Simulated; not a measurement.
Relaxation of H7NSi3 (intended: SMILES N1[SiH2][SiH2][SiH2]1; all coordinates scaled by 1.20). Method: PBE0/def2-TZVP, restricted.

Input:
```yaml
crystal:
  periodic: [false, false, false]
  atoms:
    - { symbol: N, position_ang: [-1.7602, -0.0424, 0.4163] }
    - { symbol: Si, position_ang: [-0.3857, 1.6134, 0.2272] }
    - { symbol: Si, position_ang: [1.6192, 0.0646, -0.5712] }
    - { symbol: Si, position_ang: [-0.4118, -1.6091, -0.211] }
    - { symbol: H, position_ang: [-1.9549, -0.2076, 1.6433] }
    - { symbol: H, position_ang: [-0.0706, 2.3615, 1.794] }
    - { symbol: H, position_ang: [-0.9086, 2.7229, -1.0409] }
    - { symbol: H, position_ang: [2.0442, 0.2919, -2.2685] }
    - { symbol: H, position_ang: [2.8898, -0.1104, 0.6403] }
    - { symbol: H, position_ang: [-0.9495, -2.3314, -1.7281] }
    - { symbol: H, position_ang: [-0.1119, -2.7533, 1.0986] }
basis:
  gaussian: { orbitals: def2-TZVP }
hamiltonian:
  xc: pbe0
magnetization:
  spin_polarized: false
relax:
  f_tol: 0.004
  max_steps: 150
  escape_saddle: false
```

Output:

```
[...]
mean field: 0.95 GiB planned
mean field -25224.78009926 eV, -926.9935706777 hartree, gradient 1.3e-5 eV, S^2 0.000000; 0 other end points of the search recorded, 0 dependent functions left out
the calculation of the forces begins
reference -25224.78013748 eV, -926.9935720823 hartree; 28, 28 occupied and 156, 156 virtual orbitals, 1267 factors
relax step   2: F+E_penalty+E_count = -25224.78009926 eV  Δ(F+E_penalty+E_count) = -3.998e0 eV  max|allowed force component| = 3.282e0 eV/Å  Δτ_max = 0.1989 Å  (36 SCF iters, accepted)
these checks for a lower state are left out or cut short: starts, cluster_reference, orbital_swaps, neighbouring_geometries, increment
integrals: 0.11 GiB planned
1267 factors; their error is unknown
mean field: 0.96 GiB planned
mean field evaluation 32: about -25226.8143 eV, gradient 1.1e-5 eV
mean field -25226.81431119 eV, -927.0683265872 hartree, gradient 1.1e-5 eV, S^2 0.000000; 0 other end points of the search recorded, 0 dependent functions left out
the calculation of the forces begins
reference -25226.81434909 eV, -927.0683279801 hartree; 28, 28 occupied and 156, 156 virtual orbitals, 1267 factors
relax step   3: F+E_penalty+E_count = -25226.81431119 eV  Δ(F+E_penalty+E_count) = -2.034e0 eV  max|allowed force component| = 1.429e0 eV/Å  Δτ_max = 0.1949 Å  (35 SCF iters, accepted)
these checks for a lower state are left out or cut short: starts, cluster_reference, orbital_swaps, neighbouring_geometries, increment
integrals: 0.12 GiB planned
1267 factors; their error is unknown
mean field: 0.98 GiB planned
mean field -25227.14841496 eV, -927.0806046743 hartree, gradient 8.4e-6 eV, S^2 0.000000; 0 other end points of the search recorded, 0 dependent functions left out
the calculation of the forces begins
reference -25227.14845175 eV, -927.0806060266 hartree; 28, 28 occupied and 156, 156 virtual orbitals, 1267 factors
relax step   4: F+E_penalty+E_count = -25227.14841496 eV  Δ(F+E_penalty+E_count) = -3.341e-1 eV  max|allowed force component| = 2.156e0 eV/Å  Δτ_max = 0.1949 Å  (35 SCF iters, accepted)
these checks for a lower state are left out or cut short: starts, cluster_reference, orbital_swaps, neighbouring_geometries, increment
integrals: 0.12 GiB planned
1267 factors; their error is unknown
mean field: 0.97 GiB planned
mean field -25227.27810244 eV, -927.0853706016 hartree, gradient 6.3e-6 eV, S^2 0.000000; 0 other end points of the search recorded, 0 dependent functions left out
the calculation of the forces begins
reference -25227.27813957 eV, -927.0853719661 hartree; 28, 28 occupied and 156, 156 virtual orbitals, 1267 factors
relax step   5: F+E_penalty+E_count = -25227.27810244 eV  Δ(F+E_penalty+E_count) = -1.297e-1 eV  max|allowed force component| = 9.841e-1 eV/Å  Δτ_max = 0.1999 Å  (34 SCF iters, accepted)
these checks for a lower state are left out or cut short: starts, cluster_reference, orbital_swaps, neighbouring_geometries, increment
integrals: 0.12 GiB planned
1267 factors; their error is unknown
mean field: 0.97 GiB planned
mean field -25227.31989363 eV, -927.0869063994 hartree, gradient 1.0e-5 eV, S^2 0.000000; 0 other end points of the search recorded, 0 dependent functions left out
the calculation of the forces begins
reference -25227.31993144 eV, -927.0869077889 hartree; 28, 28 occupied and 156, 156 virtual orbitals, 1267 factors
relax step   6: F+E_penalty+E_count = -25227.31989363 eV  Δ(F+E_penalty+E_count) = -4.179e-2 eV  max|allowed force component| = 3.349e-1 eV/Å  Δτ_max = 0.2000 Å  (28 SCF iters, accepted)
these checks for a lower state are left out or cut short: starts, cluster_reference, orbital_swaps, neighbouring_geometries, increment
integrals: 0.12 GiB planned
1267 factors; their error is unknown
mean field: 0.97 GiB planned
mean field -25227.34211262 eV, -927.0877229321 hartree, gradient 7.3e-6 eV, S^2 0.000000; 0 other end points of the search recorded, 0 dependent functions left out
the calculation of the forces begins
reference -25227.34215008 eV, -927.0877243087 hartree; 28, 28 occupied and 156, 156 virtual orbitals, 1267 factors
relax step   7: F+E_penalty+E_count = -25227.34211262 eV  Δ(F+E_penalty+E_count) = -2.222e-2 eV  max|allowed force component| = 2.930e-1 eV/Å  Δτ_max = 0.1192 Å  (29 SCF iters, accepted)
these checks for a lower state are left out or cut short: starts, cluster_reference, orbital_swaps, neighbouring_geometries, increment
integrals: 0.12 GiB planned
1267 factors; their error is unknown
mean field: 0.98 GiB planned
mean field evaluation 64: about -25227.2317 eV, gradient 2.4e0 eV
mean field -25227.35242940 eV, -927.0881020669 hartree, gradient 5.7e-6 eV, S^2 0.000000; 0 other end points of the search recorded, 0 dependent functions left out
the calculation of the forces begins
reference -25227.35246672 eV, -927.0881034385 hartree; 28, 28 occupied and 156, 156 virtual orbitals, 1267 factors
relax step   8: F+E_penalty+E_count = -25227.35242940 eV  Δ(F+E_penalty+E_count) = -1.032e-2 eV  max|allowed force component| = 1.165e-1 eV/Å  Δτ_max = 0.0903 Å  (31 SCF iters, accepted)
these checks for a lower state are left out or cut short: starts, cluster_reference, orbital_swaps, neighbouring_geometries, increment
integrals: 0.12 GiB planned
1267 factors; their error is unknown
mean field: 0.97 GiB planned
mean field -25227.35506829 eV, -927.0881990442 hartree, gradient 5.5e-6 eV, S^2 0.000000; 0 other end points of the search recorded, 0 dependent functions left out
the calculation of the forces begins
reference -25227.35510552 eV, -927.0882004124 hartree; 28, 28 occupied and 156, 156 virtual orbitals, 1267 factors
relax step   9: F+E_penalty+E_count = -25227.35506829 eV  Δ(F+E_penalty+E_count) = -2.639e-3 eV  max|allowed force component| = 2.105e-2 eV/Å  Δτ_max = 0.0403 Å  (31 SCF iters, accepted)
these checks for a lower state are left out or cut short: starts, cluster_reference, orbital_swaps, neighbouring_geometries, increment
integrals: 0.12 GiB planned
1267 factors; their error is unknown
mean field: 0.97 GiB planned
mean field -25227.35529568 eV, -927.0882074007 hartree, gradient 6.0e-6 eV, S^2 0.000000; 0 other end points of the search recorded, 0 dependent functions left out
the calculation of the forces begins
reference -25227.35533289 eV, -927.0882087681 hartree; 28, 28 occupied and 156, 156 virtual orbitals, 1267 factors
relax step  10: F+E_penalty+E_count = -25227.35529568 eV  Δ(F+E_penalty+E_count) = -2.274e-4 eV  max|allowed force component| = 1.883e-3 eV/Å  Δτ_max = 0.0203 Å  (30 SCF iters, accepted)
these checks for a lower state are left out or cut short: starts, cluster_reference, orbital_swaps, neighbouring_geometries, increment
integrals: 0.12 GiB planned
1267 factors; their error is unknown
mean field: 0.98 GiB planned
mean field -25227.35541036 eV, -927.0882116150 hartree, gradient 6.1e-6 eV, S^2 0.000000; 0 other end points of the search recorded, 0 dependent functions left out
the calculation of the forces begins
reference -25227.35544755 eV, -927.0882129818 hartree; 28, 28 occupied and 156, 156 virtual orbitals, 1267 factors
relax step  11: F+E_penalty+E_count = -25227.35541036 eV  Δ(F+E_penalty+E_count) = -1.147e-4 eV  max|allowed force component| = 2.510e-3 eV/Å  Δτ_max = 0.0292 Å  (30 SCF iters, accepted)
integrals: 0.12 GiB planned
1267 factors; their error is unknown
mean field: 0.98 GiB planned
mean field evaluation 96: about -25226.9672 eV, gradient 1.0e1 eV
mean field -25227.35541036 eV, -927.0882116150 hartree, gradient 2.3e-5 eV, S^2 0.000000; 1 other end points of the search recorded, 0 dependent functions left out
the calculation of the forces begins
reference -25227.35544755 eV, -927.0882129818 hartree; 28, 28 occupied and 156, 156 virtual orbitals, 1267 factors
Total energy: -25227.35544755 eV, -927.0882129818 hartree
Atom 0 at    -1.237659    -0.052643     0.460840 Å, force    -0.000734     0.000050    -0.000303 eV/Å
Atom 1 at    -0.286047     1.397212     0.302360 Å, force    -0.000845    -0.000885     0.000761 eV/Å
Atom 2 at     1.452596     0.061684    -0.539983 Å, force    -0.001963     0.000155    -0.001024 eV/Å
Atom 3 at    -0.308846    -1.422478    -0.081023 Å, force    -0.000795     0.000650     0.001072 eV/Å
Atom 4 at    -2.182654    -0.092714     0.811749 Å, force     0.002034     0.000048    -0.000477 eV/Å
Atom 5 at    -0.047794     2.096643     1.598430 Å, force    -0.000031    -0.000500     0.000014 eV/Å
Atom 6 at    -0.886336     2.404374    -0.620192 Å, force     0.000457    -0.000624    -0.000127 eV/Å
Atom 7 at     1.825517     0.252507    -1.965814 Å, force     0.000127     0.000377    -0.002510 eV/Å
Atom 8 at     2.678800    -0.061127     0.290545 Å, force     0.001306    -0.000377     0.002413 eV/Å
Atom 9 at    -0.923065    -2.137129    -1.237670 Å, force     0.000488     0.000646     0.000029 eV/Å
Atom 10 at    -0.084511    -2.446229     0.980756 Å, force    -0.000045     0.000461     0.000151 eV/Å
Dipole moment:    -0.144920    -0.006145     0.053815 e Å
```

Vibrations at the relaxed geometry, end of the output:

```
Atom 3 at    -0.308846    -1.422478    -0.081023 Å, force    -0.000795     0.000652     0.001069 eV/Å
Atom 4 at    -2.182654    -0.092714     0.811749 Å, force     0.002036     0.000048    -0.000475 eV/Å
Atom 5 at    -0.047794     2.096643     1.598431 Å, force    -0.000030    -0.000501     0.000017 eV/Å
Atom 6 at    -0.886336     2.404374    -0.620192 Å, force     0.000456    -0.000623    -0.000124 eV/Å
Atom 7 at     1.825517     0.252507    -1.965814 Å, force     0.000123     0.000378    -0.002516 eV/Å
Atom 8 at     2.678799    -0.061127     0.290545 Å, force     0.001308    -0.000376     0.002408 eV/Å
Atom 9 at    -0.923065    -2.137129    -1.237670 Å, force     0.000488     0.000644     0.000032 eV/Å
Atom 10 at    -0.084511    -2.446229     0.980756 Å, force    -0.000044     0.000462     0.000153 eV/Å
Dipole moment:    -0.144919    -0.006145     0.053814 e Å
Vibrations: 86.33 324.11 346.57 388.64 400.20 458.58 467.31 549.07 607.63 641.19 688.87 694.28 712.84 729.52 871.67 892.70 926.84 967.95 994.39 1136.83 2184.76 2185.40 2185.66 2192.23 2223.50 2235.44 3617.91 cm⁻¹, zero-point energy 1.841812 eV
```

Outcome: the intended bonds are there; minimum. Bonds are judged by distance (1.2 times the sum of covalent radii, 1.32 for bridging hydrogen, 1.5 where pieces are held stiffly; atoms across a flat four-ring of two O, N, S or halogen bridges, and doubly bridged s-block atoms, are not joined).
